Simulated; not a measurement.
Reactions of `BC[SiH](N)Cl`.

Program: an electronic-structure code. Geometries: PBE0-D4/def2-TZVP. ΔE: electronic, gas phase. CCSD(T)/CBS adds triple-zeta CCSD(T) − MP2 to the extrapolated MP2 energy (def2 sets, frozen cores). This one scheme is used for every species, atoms too. Functionals use def2-TZVPP. No spin–orbit coupling; open shells (•) take unrestricted orbitals. Spin–orbit coupling would lower the free atoms: a little for B, C, Cl, Si. One conformer a species, not always the lowest. Close contacts that the SMILES don't draw, and that count in the energies: O···B 1.68 Å in `BCO`.

```csv
reaction,PBE0-D4 (kJ/mol),MP2/CBS(def2) (kJ/mol)
`BC[SiH](N)Cl` + `N[SiH2]OC[SiH3]` → `N[SiH2]O[SiH](N)Cl` + `BCC[SiH3]`,-156,-174
`BC[SiH](N)Cl` + H₂ → `C[SiH](N)Cl` + BH₃,7,8
`BC[SiH](N)Cl` → `BC` + `N[Si]Cl`,153,164
`BC[SiH](N)Cl` + `N[SiH2]N` → `N[SiH2]N[SiH](N)Cl` + `BC`,-60,-62
`BC[SiH](N)Cl` + H–F → `BC[SiH](F)Cl` + NH₃,-76,-76
`BC[SiH](N)Cl` → B• + C• + Cl• + 7 H• + N• + Si•,4268,4315
`BC[SiH](N)Cl` + `N=C(N)F` → `BNC(=N)F` + `C[SiH](N)Cl`,-103,-106
`BC[SiH](N)Cl` + HCl → `N[SiH](Cl)CCl` + BH₃,104,101
`BC[SiH](N)Cl` + `N[SiH](F)S` → `N[Si@H](F)S[Si@@H](N)Cl` + `BC`,-48,-49
`BC[SiH](N)Cl` + `N[Si](O)(Cl)Cl` → `N[SiH](Cl)[Si](N)(Cl)Cl` + `BCO`,214,245
```

(1) Give the CCSD(T)/CBS values in the same order. (Estimate.)

Largest T1 diagnostic: 0.014, for `BNC(=N)F`.

## Answers

(1) Computed: -167, 3, 148, -62, -79, 4259, -108, 99, -45, 236 kJ/mol.

Wall-clock times of runs on species here (2 to 14 atoms): PBE0-D4/def2-TZVPP single point (23 runs), 0.05 to 12 s each on 2 to 4 threads, plus one NVIDIA H100 GPU for 4 of the runs; PBE0-D4/def2-TZVP vibrational analysis (15 runs), 0.15 s to 2.5 min each on 2 to 4 threads, plus one NVIDIA H100 GPU for one of the runs. They ran on various AMD EPYC and Arm Neoverse processors (where recorded). Some hosts and some GPUs were shared, and the program was a development build.
